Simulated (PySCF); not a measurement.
Unknown compound

An unknown has the formula C6F6. Its calculated NMR data are:

13C{1H} NMR (computed): δ 148.6 (C, 6C).

[PySCF 2.14.0 with density-fitted response routines: GFN2-xTB geometry; GIAO PBE0/pcSseg-1 shieldings; fast rotation and ring inversion assumed for equivalent nuclei; no solvent model; single conformer; non-relativistic]

Referencing at the same level of theory: TMS for 13C (σ = 186.93 ppm).

**Question.** What is the structure?

**Answer.** 
1. The formula gives 4 degrees of unsaturation (1 ring in the answer).
2. 1 carbon signal for 6 carbons: some carbons are equivalent by symmetry or fast rotation.
3. Carbon types of the structure: 6 × C.
4. δC 148.6: aromatic carbon bearing fluorine; σ withdrawal by the attached heteroatom moves it downfield of the ring CH carbons.

These data were computed for hexafluorobenzene (SMILES Fc1c(F)c(F)c(F)c(F)c1F).

The data come from this structure; uniqueness wasn't tested.

Splittings by 19F in the carbon and heteronuclear signals aren't shown, as no couplings were computed. Shifts are as computed. Against solution values, carbons near 30 ppm lie about +3 ppm off and those near 130 ppm about +5 ppm. Of 1211 compounds with measured shifts, 218 miss one by over three times the rms of a fit or turn the order of signals round; such compounds aren't used in these exercises.

Time and hardware: the PBE0/pcSseg-1 NMR shielding run behind this (12 atoms in its input) needed 26 s (wall time) on one thread (processor not recorded).
